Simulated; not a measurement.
Molecule: C₂H₁₀GeN₂, net charge 0, singlet state. SMILES: [CH3][Ge]([CH3])([NH2])[NH2]
Geometry: optimised at B3LYP-D3(BJ)/def2-TZVP.

Wanted: vertical triplet-singlet gap (E(triplet) - E(singlet); each state is the SCF solution reached for its spin), in eV. Conventions: valence correlation only, UHF/UKS for unpaired electrons, spin-orbit terms neglected. Frozen are the shells of the preceding noble gas and the d and f shells that filled before the atom's block. Non-relativistic. CBS marks a two-point X^-3 extrapolation of the correlation energy; Hartree-Fock from the larger set.

```csv
level,program,vertical triplet-singlet gap (eV)
HF/aug-cc-pVDZ,unnamed code,4.70
HF/aug-cc-pVQZ,unnamed code,(withheld)
RI-HF/aug-cc-pVTZ,unnamed code,4.70
SVWN5/def2-TZVPD,unnamed code,5.09
PBE/def2-TZVPD,unnamed code,5.06
r2SCAN/def2-TZVPD,unnamed code,(withheld)
B3LYP/def2-TZVPD,unnamed code,5.46
PBE0/def2-TZVPD,unnamed code,5.52
BHLYP/def2-TZVPD,unnamed code,5.59
CAM-B3LYP/def2-TZVPD,unnamed code,(withheld)
wB97M-V/def2-TZVPD,unnamed code,5.89
wB97X-V/def2-TZVPD,unnamed code,5.98
B2PLYP/def2-TZVPD,unnamed code,5.71
MP2/aug-cc-pVDZ,unnamed code,5.80
RI-MP2/aug-cc-pVTZ,unnamed code,(withheld)
RI-MP2/aug-cc-pVQZ,unnamed code,5.98
"RI-MP2/CBS(aug-cc-pVTZ,aug-cc-pVQZ)",unnamed code,(withheld)
SCS-MP2/aug-cc-pVDZ,unnamed code,5.81
CCSD/aug-cc-pVDZ,unnamed code,5.52
CCSD(T)/aug-cc-pVDZ,unnamed code,5.53
```

Fill in the missing entries.


- HF/aug-cc-pVQZ, vertical triplet-singlet gap (eV): 4.69
- r2SCAN/def2-TZVPD, vertical triplet-singlet gap (eV): 5.36
- CAM-B3LYP/def2-TZVPD, vertical triplet-singlet gap (eV): 5.73
- RI-MP2/aug-cc-pVTZ, vertical triplet-singlet gap (eV): 5.93
- RI-MP2/CBS(aug-cc-pVTZ,aug-cc-pVQZ), vertical triplet-singlet gap (eV): 6.02
